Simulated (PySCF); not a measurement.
B(Cl)(OH)2(NH3) (BClH5NO2), SMILES N.OB(O)Cl (of its parts, which are bonded in the computed structure), neutral, multiplicity 1.

The structure is a stationary point at B3LYP-D3(BJ)/def2-SVP. The structure was generated by enumeration; whether it is a known compound was not checked. Other conformers were not sampled.

Two levels are set side by side: PBE/def2-TZVP (PySCF) and M06-2X/def2-TZVP (PySCF). Same geometry, gas phase. Differences are taken from unrounded values.

| quantity | M06-2X | PBE | PBE minus M06-2X |
|---|---|---|---|
| orbital gap (eV) | 9.87 | 5.47 | -4.40 |
| highest occupied level (eV) | -9.20 | -6.21 | 3.00 |
| lowest empty level (eV) | 0.66 | -0.74 | -1.41 |
| dipole moment (D) | 4.22 | 4.15 | -0.07 |
| mean polarisability (bohr³) | 44.6 | 47.8 | 3.2 |

Without exact exchange PBE keeps part of each electron's self-repulsion, which lifts occupied levels and narrows the gap. PBE's more diffuse valence density responds more strongly to a field. Differences between two approximate levels are no errors against the true value.

Rough cost on one machine, each run with all the roots and properties that it gave: M06-2X against PBE about 4 times.
